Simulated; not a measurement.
Input:

Input:
```yaml
crystal:
  periodic: [false, false, false]
  atoms:
    - {symbol: C, position_ang: [-0.62364132, -0.22808668, 0.13198395]}
    - {symbol: Si, position_ang: [1.11360326, -0.15758857, -0.21313571]}
    - {symbol: H, position_ang: [-1.24203544, 0.61392960, -0.15594462]}
    - {symbol: H, position_ang: [-1.15431768, -1.16799148, 0.07853659]}
    - {symbol: H, position_ang: [1.86994668, 1.03088409, 0.21929122]}
basis:
  gaussian:
    orbitals: def2-TZVP
hamiltonian:
  xc: b3lyp
  dispersion: d3bj
magnetization: {spin_polarized: true, initial_magnetization: 1}
relax: {f_tol: 0.002, max_steps: 150}
```

### Question
Predict the final energy.

### Answer
-329.34311 Eh (B3LYP-D3(BJ)/def2-TZVP). The basis has 86 functions.

It need not be the lowest isomer of its formula.
